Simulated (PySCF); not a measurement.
Isomers C₈H₆O₂:

A. SMILES C#C/C=C/C#CC(=O)OC
B. SMILES C=C(C)C#CC#CC(=O)O
C. `c1coc(-c2ccoc2)c1`

Spectrum 1. 13C{1H} NMR (computed): δ 161.2 (C), 139.1 (CH), 130.0 (CH), 101.7 (CH), 98.4 (C), 89.4 (C), 86.8 (C), 53.8 (CH3).

Spectrum 2. 13C{1H} NMR (computed): δ 154.7 (C), 147.9 (CH), 145.5 (CH), 143.1 (CH), 125.3 (C), 118.2 (CH), 114.0 (CH), 112.6 (CH).

Spectrum 3. 13C{1H} NMR (computed): δ 158.1 (C), 140.4 (CH2), 133.1 (C), 90.2 (C), 83.6 (C), 80.5 (C), 78.4 (C), 26.1 (CH3).

Method: GFN2-xTB structure, shielding tensors at PBE0/pcSseg-1 (GIAO), in PySCF 2.14 (a single conformation, non-relativistic Hamiltonian, gas phase, fast rotation and ring inversion assumed for equivalent nuclei).

Referencing at the same level of theory: 13C (σref 186.93) vs TMS. Acid and N–H amide carbonyl carbons lie up to 10 ppm further downfield in solution (hydrogen bonding). Shifts are as computed. Against solution values, carbons near 30 ppm lie about +3 ppm off and those near 130 ppm about +5 ppm. Of 1211 compounds with measured shifts, 218 miss one by over three times the rms of a fit or turn the order of signals round; such compounds aren't used in these exercises.

Match each spectrum to its structure.

Answers

1–A, 2–C, 3–B.

- Spectrum 1 (A): 8 13C signals; δC 161.2 is an ester carbonyl carbon; δC 139.1 is an alkene CH.
- Spectrum 2 (C): 8 13C signals; δC 154.7 is a substituted aromatic carbon next to the ring oxygen; δC 147.9 is an aromatic CH next to the ring oxygen.
- Spectrum 3 (B): 8 13C signals; δC 158.1 is a carboxylic acid carbon; δC 140.4 is a terminal =CH2 carbon.

Run times: 3 timed runs behind this (PBE0/pcSseg-1 NMR shielding; inputs of 16 atoms) needed 25 s to 1.9 min of wall time each, on one thread (processor not recorded).
